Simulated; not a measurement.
A set of 12 reactions (redistribution), with CCSD(T)/CBS values in kJ/mol:

```json
{"reaction": "`O[CH2][In]([F])[F]` + `[SiH3]C1=C[SiH2]O1` → `O[CH2][In]([F])[SiH3]` + `FC1=C[SiH2]O1`", "ΔE": "82.9"}
{"reaction": "`COB(S)Cl` + `CBS` → `COBCl` + `CB(S)S`", "ΔE": "-8.9"}
{"reaction": "`B[CH](Cl)[GaH][OH]` + `OBC=S` → `[OH][GaH][CH]=S` + `BC(Cl)BO`", "ΔE": "-13.5"}
{"reaction": "`[SiH3][O][Al]([Cl])[Cl]` + `BOCCO` → `B[O][Al]([Cl])[Cl]` + `OCCO[SiH3]`", "ΔE": "23.6"}
{"reaction": "`BOBF` + `CC[Se]C=N` → `CC[Se]BF` + `BOC=N`", "ΔE": "65.5"}
{"reaction": "`[SiH3][O][Sn][O][SiH3]` + `B[SiH]([SiH3])Cl` → `[SiH3][O][Sn][Cl]` + `B[SiH]([SiH3])O[SiH3]`", "ΔE": "-46.6"}
{"reaction": "`CB[Te]C` + `CC[CH2][SbH2]` → `CB[CH2][SbH2]` + `CC[Te]C`", "ΔE": "29.4"}
{"reaction": "`[Cl][Ge]([Cl])([Cl])[Br]` + `[SiH3][GeH3]` → `[Cl][GeH]([Cl])[Br]` + `[SiH3][GeH2][Cl]`", "ΔE": "-7.6"}
{"reaction": "`O[SiH2]S[SiH](Cl)Cl` + `O[SiH](O)C[SiH2]Cl` → `O[SiH2]C[SiH](O)O` + `Cl[SiH2]S[SiH](Cl)Cl`", "ΔE": "17.5"}
{"reaction": "`O=C[SiH](O)S` + `C[BH][InH2]` → `CB[SiH](O)S` + `O=[CH][InH2]`", "ΔE": "34.2"}
{"reaction": "`COB(S)Cl` + `[F][Ti]([F])([F])[F]` → `COB(F)Cl` + `[F][Ti]([F])([F])[SH]`", "ΔE": "3.4"}
{"reaction": "`NB(N)S` + `COB(S)OC` → 2 `COB(N)S`", "ΔE": "4.9"}
```

Program: an electronic-structure code. Geometries: PBE0-D4/def2-TZVP. ΔE: electronic, gas phase. CCSD(T)/CBS adds triple-zeta CCSD(T) − MP2 to the extrapolated MP2 energy (def2 sets, frozen cores). This one scheme is used for every species. Functionals use def2-TZVPP. B3LYP here is the variant with VWN-RPA as its local correlation; programs differ in this. def2 core potentials past Kr. For Br, Ga, Ge, In, Sb, Se, Sn, Te, Ti outer-core shells are correlated without core-valence functions, which leaves a few kJ/mol of doubt a bond. Scalar relativity is left out up to krypton. Each species was taken in one conformer, which may not be the lowest. Close contacts that the SMILES don't draw, and that count in the energies: Cl···B 2.10 Å in `B[CH](Cl)[GaH][OH]`; S···B 2.13 Å in `CB[SiH](O)S`.

(1) Give the mean, mean absolute and largest difference (level minus CCSD(T)/CBS, kJ/mol) for: PBE-D4, PBE0-D4, B3LYP-D4, ωB97M-V, B2PLYP, B3LYP, HF/def2-TZVPP, MP2/def2-TZVPP, SCS-MP2/def2-TZVPP, HF/def2-QZVPP, MP2/def2-QZVPP, HF/CBS(def2), MP2/CBS(def2), CCSD/CBS(def2). (An estimate is asked.)

The largest T1 diagnostic in the set is 0.025, for `[F][Ti]([F])([F])[SH]` (customary mark 0.02).

CCSD(T)/CBS is a level of theory with its own doubt, and the functionals carry their triple-zeta basis error, so these figures describe this set and don't rank the functionals.

Results:

(1) The program gave:
| level | mean | mean absolute | largest |
| --- | --- | --- | --- |
| PBE-D4 | -4.1 | 6.8 | -29.1 |
| PBE0-D4 | -4.2 | 5.6 | -27.8 |
| B3LYP-D4 | -2.5 | 2.9 | -8.5 |
| ωB97M-V | -2.1 | 3.4 | -15.8 |
| B2PLYP | -1.3 | 1.9 | -6.8 |
| B3LYP | -3.0 | 3.6 | -14.5 |
| HF/def2-TZVPP | -1.1 | 11.2 | 46.7 |
| MP2/def2-TZVPP | 0.7 | 2.3 | -6.0 |
| SCS-MP2/def2-TZVPP | 1.0 | 1.4 | 5.2 |
| HF/def2-QZVPP | -0.8 | 11.1 | 47.3 |
| MP2/def2-QZVPP | 1.1 | 2.3 | 5.1 |
| HF/CBS(def2) | -0.7 | 11.1 | 47.4 |
| MP2/CBS(def2) | 1.2 | 2.5 | 8.8 |
| CCSD/CBS(def2) | 0.1 | 2.2 | 9.7 |

Wall-clock times of runs on species here (5 to 14 atoms): PBE-D4/def2-TZVPP single point (46 runs), 0.8 to 8 s each on 2 to 4 threads, plus one NVIDIA H100 GPU for 6 of the runs; B3LYP-D4/def2-TZVPP single point (46 runs), 1.2 to 17 s each on 2 to 4 threads, plus one NVIDIA H100 GPU for 6 of the runs; wB97M-V/def2-TZVPP single point (46 runs), 3.4 to 33 s each on 2 to 4 threads, plus one NVIDIA H100 GPU for 6 of the runs; CCSD(T)/def2-QZVPP single point (2 runs), 13 to 24 s each on one NVIDIA H100 GPU, with 2 threads; PBE0-D4/def2-TZVP relaxation (46 runs), 3.3 s to 3.4 min each on 2 to 4 threads, plus one NVIDIA H100 GPU for 9 of the runs; PBE0-D4/def2-TZVP vibrational analysis (27 runs), 26 s to 3.4 min each on 2 to 4 threads, plus one NVIDIA H100 GPU for 3 of the runs. They ran on various AMD EPYC, Arm Neoverse and Intel Xeon processors (where recorded). Some hosts and some GPUs were shared, so the times are rough. The program was a development build.
